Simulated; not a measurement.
The gadolinium ion Gd2+, configuration [Xe] 4f(up 3.5, down 3.5) 5d(up 1, down 0) (fractional occupations, a model configuration). All-electron calculation, scalar-relativistic Kohn-Sham, BLYP, spin-polarised, spherical densities, finite nucleus; Fermi nuclear charge, rms radius 5.1569 fm. Program: a radial shooting solver on a logarithmic mesh with Libxc functionals.

Normalised radial functions P(r) = r R(r), r in bohr:

```
   r/bohr * 5s up, o 5p down (the largest magnitude, 0.972, reaches the edge; | marks zero, & curves that meet)
 0.002936                             o  *
 0.003947                             o  *
 0.005307                             o   *
 0.007078                             |o  *
 0.009517                             |o   *
  0.01279                             | o *
   0.0172                             |  &
  0.02294                             |*  o
  0.03085                           * |    o
  0.04147                        *    |     o
  0.05576                      *      |     o
  0.07437                       *     |   o
  0.09999                            &|
   0.1344                       o     |     *
   0.1807                    o        |         *
   0.2411                        o    |    *
   0.3241                      *      |     o
   0.4357              *              |            o
   0.5812                      *      |        o
   0.7814                       o     |           *
    1.051        o                    |                          *
    1.412   o                         |                         *
    1.884         o                   |               *
    2.533                   o         |     *
    3.405                          o  |*
    4.578                            o*
    6.106                             &
    8.209                             &
```

5s up: eigenvalue -63.502 eV, 4 radial nodes at r = 0.0266, 0.106, 0.276, 0.654 bohr, <r> = 1.33 bohr, 90 % of the charge inside 1.92 bohr. 5p down: eigenvalue -40.547 eV, 3 radial nodes at r = 0.0946, 0.278, 0.700 bohr, <r> = 1.55 bohr, 90 % of the charge inside 2.27 bohr.

Time and hardware: the calculation behind this took 0.34 s of wall time on one thread (processor not recorded).
